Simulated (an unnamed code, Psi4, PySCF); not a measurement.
C3H7O, charge +1, singlet, geometry from GFN2-xTB. Base run: MP2/6-31G* in PySCF.

Input for PySCF:
```python
from pyscf import gto, scf, mp

mol = gto.M(
    atom='''
O    -0.12196456   -0.11943116    1.32799784
C    -0.00798184   -0.01099008    0.06880575
C     0.07373480    1.28361169   -0.60229975
C     0.04849087   -1.25339967   -0.69585394
H    -0.32280816    2.10426178   -0.00494255
H     0.33273813   -2.09663446   -0.06823236
H    -0.40234208    1.26246429   -1.58195675
H     1.13051027    1.50223461   -0.79778580
H     0.69259699   -1.16845430   -1.56935464
H    -0.95587967   -1.46687807   -1.07995797
H    -0.18456204    0.70312382    1.85433503
''',
    basis='6-31g*',
    charge=1,
    verbose=3,
)

mf = scf.RHF(mol)
mf.kernel()

pt = mp.MP2(mf)
pt.kernel()
print('E(MP2) = %.10f' % pt.e_tot)
```

The same geometry, method and basis name were run in the unnamed code and Psi4 and PySCF, at each program's defaults and at the settings that a row names. The base is PySCF at its defaults. Differences at the defaults can come from grids, fitting, cores and function types together.

```
code and settings                                                                                     ΔE vs base (mEh)  basis functions      E (Eh)  SCF cycles
----------------------------------------------------------------------------------------------------  ----------------  ---------------  ----------  ----------
PySCF, defaults (exact integrals, spherical functions, all electrons correlated)                                 0.000               70  -192.83811          10
Psi4, defaults (density fitting with its default set, Cartesian functions, all electrons correlated)                 ?               74           ?          12
unnamed code, defaults (factorised integrals, Cartesian functions, frozen core)                                        1.992               74  -192.83612           -
PySCF, frozen core                                                                                               9.200               70  -192.82891          10
Psi4, exact integrals, spherical functions, frozen core                                                          9.200               70  -192.82891          12
unnamed code, high accuracy, frozen core, Cartesian functions as the basis file defines them                           1.985               74  -192.83613           -
```

**Question.** What belongs in the gaps?

**Answer.** 
- Psi4, defaults (density fitting with its default set, Cartesian functions, all electrons correlated), ΔE vs base (mEh): -14.647
- Psi4, defaults (density fitting with its default set, Cartesian functions, all electrons correlated), E (Eh): -192.85276
